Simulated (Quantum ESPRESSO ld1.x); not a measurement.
The astatine ion At78+, configuration 2s2 2p3 3p2 (not the ground configuration).

Method: scalar-relativistic Kohn-Sham, LDA (Slater exchange, Perdew-Zunger correlation), spin-unpolarised, spherical densities, point nucleus; computed with ld1.x of Quantum ESPRESSO 7.5.

Energy parts (hartree):
| part | energy |
|---|---|
| total | -5557.749 |
| kinetic | 6247.547 |
| electron-nucleus | -12038.505 |
| Hartree | 288.957 |
| exchange-correlation | -55.748 |

Orbitals (lengths in bohr, moments of r in powers of bohr; r(max) is where P^2 peaks):
| orbital | occ. | eigenvalue (hartree) | <r^2> | r(max) |
|---|---|---|---|---|
| 2s | 2 | -961.302 | 0.004502 | 0.052 |
| 2p | 3 | -871.608 | 0.003767 | 0.044 |
| 3p | 2 | -374.854 | 0.02409 | 0.137 |

The highest occupied level is 3p at -10200.3 eV. The density falls to 0.001 e/bohr^3 at r = 0.44 bohr.

Time and hardware: the calculation behind this took 0.53 s (wall time) on one thread (processor not recorded).
